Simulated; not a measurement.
Trial structure: ZrCl3(OH), start shape: tetrahedral.

```xyz
6

Zr     0.1024     0.3239     0.2518
Cl     0.1024     0.3239     2.9137
Cl     2.6120     0.3239    -0.6354
Cl    -1.1524     2.4973    -0.6354
O     -0.9893    -1.5671    -0.5201
H     -0.6750    -1.9018    -1.3746
```
Charge 0, spin multiplicity 1.

Problem. What does the optimisation end at, by PBE-D3(BJ)/def2-TZVP with def2 ECPs, restricted?

Solution. After 13 energy evaluations the energy has fallen by 67.8 kcal/mol and the intended bonds are there, in a shape that is tetrahedral. The end point (C3v): minimum.

Final distances Zr1–Cl2 2.348 Å, Zr1–Cl3 2.348 Å, Zr1–Cl4 2.348 Å, Zr1–O5 1.895 Å; angles at Zr1 109, 109, 109, 110, 110, 110°.

Bonds are judged by distance (1.2 times the sum of covalent radii, 1.32 for bridging hydrogen, 1.5 where pieces are held stiffly; atoms across a flat four-ring of two O, N, S or halogen bridges, and doubly bridged s-block atoms, are not joined).
